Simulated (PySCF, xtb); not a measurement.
C3H8GeO, SMILES [GeH3][O]/C=C/C.

GFN2-xTB (xtb) at its own geometry gives an orbital gap of 5.01 eV and a dipole moment of 1.07 D.

The structure is a stationary point at B3LYP-D3(BJ)/def2-SVP. The structure was generated by enumeration; whether it is a known compound was not checked. The values are those of a single conformer.

Q: What does HF/def2-TZVP (PySCF) give? (An estimate is asked for; the answer gives what the named calculation found.)

A: gap 12.08 eV (levels -8.76 and 3.31 eV), dipole 1.64 D.
